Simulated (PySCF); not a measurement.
Isomers C$_{6}$H$_{12}$OSi$_{2}$:

A. `C=C1CC[C@@H]2[SiH2]O[SiH2][C@H]12`
B. `CC1=CC[C@@H]2[SiH2]O[SiH2][C@H]12`
C. `[SiH3]OC1=C[SiH2][C@H]2C[C@@H]1C2`
D. SMILES CC1=C2[SiH2]O[SiH2][C@H]2CC1
E. SMILES CC#C/C=C\C[SiH2]O[SiH3]

Spectrum 1. 13C{1H} NMR (computed): δ 142.0 (CH), 116.4 (CH), 103.4 (C), 83.1 (C), 25.4 (CH2), 6.1 (CH3).

Spectrum 2. 13C{1H} NMR (computed): δ 161.7 (C), 108.6 (CH2), 40.8 (CH), 40.4 (CH2), 33.9 (CH), 33.5 (CH2).

Spectrum 3. 13C{1H} NMR (computed): δ 148.9 (C), 128.0 (CH), 47.8 (CH), 41.8 (CH2), 32.3 (CH), 20.3 (CH3).

Spectrum 4. 13C{1H} NMR (computed): δ 187.8 (C), 81.3 (CH), 43.0 (CH), 36.0 (CH2), 17.1 (CH).

Spectrum 5. 13C{1H} NMR (computed): δ 161.9 (C), 143.8 (C), 48.0 (CH2), 44.5 (CH), 32.0 (CH2), 22.0 (CH3).

PySCF calculation with GFN2-xTB geometry and shielding tensors at PBE0/pcSseg-1 (GIAO); one computed conformer, no relativistic terms, no solvent, equivalent nuclei averaged.

Shifts are taken against calculated references (same method and geometry level): TMS for 13C (σref 186.93). Shifts are as computed. Against solution values, carbons near 30 ppm lie about +3 ppm off and those near 130 ppm about +5 ppm. Of 1211 compounds with measured shifts, 218 miss one by over three times the rms of a fit or turn the order of signals round; such compounds aren't used in these exercises.

Question: Which spectrum belongs to which compound?

Answer: 1–E, 2–A, 3–B, 4–C, 5–D.

- Spectrum 1 (E): 6 13C signals; δC 142.0 is an alkene CH; δC 116.4 is an alkene CH.
- Spectrum 2 (A): 6 13C signals; δC 161.7 is a fully substituted alkene carbon; δC 108.6 is a terminal =CH2 carbon.
- Spectrum 3 (B): 6 13C signals; δC 148.9 is a fully substituted alkene carbon; δC 128.0 is an alkene CH.
- Spectrum 4 (C): 5 13C signals; δC 187.8 is an alkene carbon bearing oxygen; δC 81.3 is a β carbon of an enol-ether or enamine type C=C.
- Spectrum 5 (D): 6 13C signals; δC 161.9 is a fully substituted alkene carbon; δC 143.8 is a fully substituted alkene carbon.

Run times: 5 timed runs behind this (PBE0/pcSseg-1 NMR shielding; inputs of 21 atoms) needed 88 s to 3.4 min of wall time each (median 2.6 min), on one thread of Intel Xeon at 2.5 GHz or Intel Xeon at 2.7 GHz. The hosts were shared, so the times are rough.
